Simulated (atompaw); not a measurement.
**Pseudopotential generation for Am (Z = 95): PAW (atompaw), PBE, scalar-relativistic.**

- Element: Am (Z = 95)
- Generator: atompaw 4.2.0.5
- Type: PAW
- Functional: PBE
- Relativity: scalar-relativistic
- Frozen core: [Xe] 4f14 5d10 5f6
- Valence charge: 11
- Reference configuration: 6s2 6p6 6d1 7s2 7p0
- Partial waves: 6s (bound): rc 2.15 bohr; 7s (bound): rc 3.00 bohr; 6p (bound): rc 2.00 bohr; 7p (bound, empty): rc 3.00 bohr; 6d (bound): rc 3.00 bohr; 6d channel at 1.2 Ry: rc 3.00 bohr
- Local potential: bessel scheme, radius 2.35 bohr
- Core correction: smooth core density matched at 2.60 bohr
- Augmentation charge: sinc compensation charge, radius 2.90 bohr; PAW radius 3.00 bohr; waves and projectors: custom rrkj vanderbiltortho

All-electron outer shells of the reference configuration (PBE, scalar-relativistic, ld1.x):

```tsv
shell	level (eV)	outermost node (bohr)	outermost maximum (bohr)
5d	-115.66	0.41	0.75
6s	-54.03	0.73	1.26
6p	-25.33	0.83	1.50
5f	-5.99	0.41	0.95
7s	-4.45	1.64	3.31
6d	-2.10	1.00	2.27
7p	-1.12	2.09	4.81
```

(1) Does the generator finish with these settings?

Answers

(1) No. atompaw 4.2.0.5 stopped with "atompaw: The overlap operator has at least one negative eigenvalue!": the overlap operator built from these waves and projectors is not positive definite.

Time and hardware: the atompaw run behind this lasted 19 s of wall time on one thread (processor not recorded).
